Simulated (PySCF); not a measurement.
# Identify the compound

Molecular formula: C₃H₁₂O₄Si₂. Simulated spectra:

$^{1}$H NMR (400 MHz, computed): δ 5.21 (s, 2H), 4.55 (s, 1H), 4.44 (sept, 1H), 2.03 (br s, 2H), 1.30 (d, 6H).

$^{13}$C{$^{1}$H} NMR (computed): δ 68.3, 28.4 (2C).

Theory: GFN2-xTB structure, shieldings: GIAO PBE0/pcSseg-1, in PySCF (no solvent model, no relativistic terms, rapidly exchanging positions averaged, a single conformation).

References, each an isolated molecule treated in the same way: TMS for $^{1}$H (31.72 ppm) and $^{13}$C (186.93 ppm).

Deduce the structure.

Answers


The formula gives 0 degrees of unsaturation. 2 carbon signals for 3 carbons: some carbons are equivalent by symmetry or fast rotation. Carbon types of the structure: 1 × CH, 2 × CH3, leaving 5 H on heteroatoms. δC 68.3: sp3 CH bonded to O; deshielded by the electronegative neighbour. δC 28.4: methyl carbon; aliphatic region, no heteroatom directly attached. δH 5.21: hydrogen on a silicon bonded to 2 O. δH 4.55: hydrogen on a silicon bonded to 3 O. δH 4.44: hydrogen on an sp3 CH bonded to O; its carbon carries O, which withdraws density. δH 2.03: hydrogen on an oxygen bonded to Si; exchangeable; this is the value without hydrogen bonding to other molecules. δH 1.30: hydrogen on a methyl carbon.

These data were computed for SMILES O[SiH](O[SiH2]OC(C)C)O.

This is the structure that produced the data.

The OH or NH signal is concentration- and solvent-dependent in practice; the value given is the gas-phase one. Shifts are as computed. Against solution values, carbons near 30 ppm lie about +3 ppm off and those near 130 ppm about +5 ppm. Of 1309 compounds with measured shifts, 239 miss one by over three times the rms of a fit or turn the order of signals round; such compounds aren't used in these exercises. No couplings were computed; multiplicities are counted from neighbouring protons, with m where these are inequivalent, close in shift, in a saturated or five-membered ring or joined by F or P, and br s for small geminal =CH2 splittings.

Time and hardware: the PBE0/pcSseg-1 NMR shielding run behind this (21 atoms in its input) took 1.9 min (wall time) on one thread of Arm Neoverse N1, with a peak memory of 1.1 GiB. The host was shared, so the time is rough.
